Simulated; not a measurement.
Reaction (substitution at a C–S bond): `OB(O)SC(F)(F)F` + `OB(O)[TeH]` → `OB(O)[Te]C(F)(F)F` + `OB(O)S`

Computed with an electronic-structure code on PBE0-D4/def2-TZVP structures; ΔE is electronic, products minus reactants. CCSD(T)/CBS is the MP2 limit (def2-TZVPP, def2-QZVPP) plus CCSD(T) − MP2 in def2-TZVPP, frozen cores. Functionals use def2-TZVPP. B3LYP here is the variant with VWN-RPA as its local correlation; programs differ in this. Elements past krypton have def2 core potentials. For Te outer-core shells are correlated without core-valence functions, which leaves a few kJ/mol of doubt a bond. Each species was taken in one conformer, which may not be the lowest.

`OB(O)SC(F)(F)F`:

```xyz
10

O    -0.850    2.358    0.027
B    -0.502    1.061    0.192
O    -1.183    0.265    1.047
S     0.956    0.584   -0.838
C     0.983   -1.200   -0.601
F     2.061   -1.697   -1.194
F     1.032   -1.560    0.697
F    -0.088   -1.812   -1.114
H    -1.578    2.617    0.601
H    -0.830   -0.617    1.183
```

`OB(O)[TeH]`:

Cartesian coordinates in Å:
```
O -0.619 0.355 1.254
B -0.195 -0.361 0.188
O -0.508 -1.679 0.173
Te 0.955 0.531 -1.470
H -0.380 1.282 1.231
H -0.200 -2.171 -0.588
H 0.947 2.042 -0.789
```

`OB(O)[Te]C(F)(F)F`:

Cartesian coordinates in Å:
```
O 0.683 -1.237 0.870
B -0.518 -0.660 1.092
O -1.261 -0.980 2.175
Te -1.477 0.825 -0.213
C 0.280 1.134 -1.451
F -0.063 1.718 -2.596
F 1.201 1.900 -0.865
F 0.899 -0.027 -1.765
H 1.107 -1.009 0.039
H -0.849 -1.663 2.715
```

`OB(O)S`:

```xyz
7

O    -1.125    0.429   -0.013
B     0.180    0.100    0.214
O     0.836    0.672    1.254
S     1.166   -1.077   -0.780
H    -1.532   -0.008   -0.761
H     0.274    1.280    1.743
H     0.201   -1.397   -1.656
```

(1) Is it downhill or uphill in electronic energy at CCSD(T)/CBS, and by how much? (Best estimate.)

(2) What do these levels give: PBE-D4, r2SCAN-D4, PBE0-D4, ωB97M-V, B3LYP, MP2/def2-TZVPP? (An estimate is asked.)

Largest T1 diagnostic among the species: 0.013.

Results:

(1) Computed: Downhill: ΔE = -3.0 kcal/mol.

(2) The program gave: PBE-D4 -2.8, r2SCAN-D4 -1.7, PBE0-D4 -1.9, ωB97M-V -2.0, B3LYP -3.1, MP2/def2-TZVPP -2.5 kcal/mol.

In def2-TZVPP, CCSD(T) changes the Hartree–Fock value by −1.5 kcal/mol (the triples alone add −0.1 kcal/mol) and MP2 changes it by −1.7 kcal/mol. From PBE to PBE0 (25 % exact exchange), in def2-TZVPP and without D4, ΔE moves by +0.9 kcal/mol.

Wall-clock times of runs on species here (7 to 10 atoms): PBE-D4/def2-TZVPP single point (4 runs), 2.2 to 7 s each on 2 threads, plus one NVIDIA H100 GPU for 2 of the runs; r2SCAN-D4/def2-TZVPP single point (4 runs), 2.5 to 8.5 s each on 2 threads, plus one NVIDIA H100 GPU for 2 of the runs; B97M-V/def2-TZVPP single point (2 runs), 8.5 s each on 2 threads; MP2/def2-QZVPP single point (4 runs), 3.6 to 47 s each on 2 threads, plus one NVIDIA H100 GPU for 2 of the runs; CCSD(T)/def2-TZVPP single point (4 runs), 8 s to 1.8 min each on 2 threads, plus one NVIDIA H100 GPU for 2 of the runs; PBE0-D4/def2-TZVP vibrational analysis (2 runs), 88 to 92 s each on 2 threads. The processor was AMD EPYC 7R13 (where recorded). Some hosts and some GPUs were shared, and the program was a development build.
